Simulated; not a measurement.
I40+, configuration [Ne] 3s2 4p1 (not the ground configuration).

Calculated with a radial shooting solver on a logarithmic mesh with Libxc functionals: Dirac Kohn-Sham, PBE, spin-unpolarised, spherical densities, finite nucleus; open shells fill j = l - 1/2 first; Fermi nuclear charge, rms radius 4.75 fm.

Energy parts (hartree):
total: -5636.57617
kinetic: 6043.35921
electron-nucleus: -12247.99662
Hartree: 666.80875
exchange-correlation: -98.74751

Orbitals (lengths in bohr, moments of r in powers of bohr; <r^-3> diverges for s and p1/2; r(max) is where P^2 peaks):
| orbital | occ. | eigenvalue (hartree) | <r^4> | <r^-3> | r(max) | <r^2> |
|---|---|---|---|---|---|---|
| 1s1/2 | 2 | -1306.212 | 2.633e-06 | - | 0.01753 | 0.001003 |
| 2s1/2 | 2 | -276.7709 | 0.0004113 | - | 0.09845 | 0.01556 |
| 2p1/2 | 2 | -266.5453 | 0.0002590 | - | 0.07541 | 0.01144 |
| 2p3/2 | 4 | -255.1733 | 0.0003078 | 5416 | 0.08008 | 0.01263 |
| 3s1/2 | 2 | -110.7266 | 0.01122 | - | 0.2640 | 0.08772 |
| 3p1/2 | 0 | -107.1474 | 0.009703 | - | 0.2479 | 0.07999 |
| 3p3/2 | 0 | -104.2264 | 0.01083 | 1428 | 0.2562 | 0.08476 |
| 3d3/2 | 0 | -99.31441 | 0.006638 | 246.2 | 0.1991 | 0.06345 |
| 3d5/2 | 0 | -98.60710 | 0.006870 | 228.0 | 0.2014 | 0.06471 |
| 4s1/2 | 0 | -58.94880 | 0.1228 | - | 0.5220 | 0.2994 |
| 4p1/2 | 1 | -57.43579 | 0.1168 | - | 0.5115 | 0.2896 |
| 4p3/2 | 0 | -56.28633 | 0.1266 | 566.9 | 0.5233 | 0.3019 |
| 4f5/2 | 0 | -52.72326 | 0.06072 | 29.06 | 0.3772 | 0.2024 |
| 4f7/2 | 0 | -52.60888 | 0.06143 | 28.52 | 0.3786 | 0.2037 |

The highest occupied level is 4p1/2 at -1562.9 eV. The configuration is held as typed, so some empty levels lie below it. The electron density at the nucleus is 2.505e+05 e/bohr^3.

The run behind this took 0.05 s of wall time on one thread (processor not recorded).
